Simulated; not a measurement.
Results at the PBE0-D4/def2-TZVP geometry: size of the dipole moment (PBE/def2-TZVPP) 1.43 D; LUMO energy (PBE/def2-TZVPP) -0.95 eV; HOMO–LUMO gap (B3LYP/def2-TZVPP) 6.81 eV.

Each molecule was computed in one conformer, which needn't be the lowest.

(1) Which molecule gave them?
A. `[AlH2][SiH2][SiH2][SiH3]`
B. `C[SiH2][SiH](F)Cl`
C. `FC[NH][SnH3]`
D. `OC1N[B]1[GeH3]`

## Answers

(1) C. The others give `[AlH2][SiH2][SiH2][SiH3]`: 1.49, -2.16, 5.50; `C[SiH2][SiH](F)Cl`: 1.71, -1.32, 7.26; `OC1N[B]1[GeH3]`: 1.35, -1.65, 6.01.

B3LYP here is the variant with VWN-RPA as its local correlation; programs differ in this.

Wall time of a run on species here: PBE0-D4/def2-TZVP vibrational analysis, 4 min. It ran on 4 threads of Arm Neoverse V1. Shared host; development build.
